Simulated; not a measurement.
The same path of FH + GeH6Si (10 atoms, charge 0, multiplicity 1) was run twice with different band settings. Lost on the way: Ge1–Si2, H6–F7. Made: Ge1–F7, Si2–H6.

Theory: RKS PBE-D4/def2-SVP.

Relaxed end points:

```xyz
10
Properties=species:S:1:pos:R:3
Ge -0.948 0.907 -0.480
Si 0.330 -1.116 -0.396
H 0.002 2.126 -0.591
H -1.824 1.052 0.785
H -1.871 0.903 -1.730
H 1.491 0.242 1.459
F 0.860 0.553 2.084
H 0.442 -1.772 -1.747
H -0.232 -2.102 0.586
H 1.751 -0.793 0.030
```

```xyz
10
Properties=species:S:1:pos:R:3
Ge -1.198 1.615 0.175
Si 1.156 -1.614 -0.246
H -0.290 2.210 -0.928
H -2.404 2.536 0.488
H -1.650 0.165 -0.136
H 1.179 -0.518 0.782
F -0.227 1.545 1.646
H 1.053 -1.012 -1.621
H -0.035 -2.500 -0.007
H 2.416 -2.428 -0.153
```

Common settings: climbing image yes; spring 5.0 eV/Å²; optimiser quadratic models (default); start path through a guess of the saddle point; force threshold 0.05 eV/Å; iteration limit 60; end points relaxed.

| run | movable images |
| --- | --- |
| 1 | 5 |
| 2 | 1 |

What does each run give, and how far can it be trusted?

Run 1: converged after 17 iterations, highest image 1.608 eV above the first end. Neighbouring images differ by up to 1.5 eV, so the band resolves the path poorly. A vibrational analysis at the climbing image gives one clearly imaginary mode, 939i cm⁻¹: a first-order saddle point.
Run 2: converged after 33 iterations, highest image 1.609 eV above the first end. Neighbouring images differ by up to 1.9 eV, so the band resolves the path poorly. Another band between the same ends (5 images) ends at a top of the same energy, where a vibrational analysis finds 1 clearly imaginary mode. So few images can step over the top or miss a turn of the path.
The orbitals stay closed-shell, which can raise the energy where a bond breaks towards radicals; this wasn't checked here.

Wall-clock times: PBE-D4/def2-SVP relaxation (2 runs, 10 atoms), 8.1 to 18 s each; PBE-D4/def2-SVP vibrational analysis, 60 s; PBE-D4/def2-SVP path search (2 runs, 10 atoms), 54 s to 2.2 min each. They ran on 2 threads of Arm Neoverse V1. Launch command: `dft run input.yaml --threads 2 --pin off --max-ram 3072MiB --backend cpu --events-out ev --progress --plain --runs-dir out`. Each time covers all that its run computed. The hosts were shared, and the program was a development build.
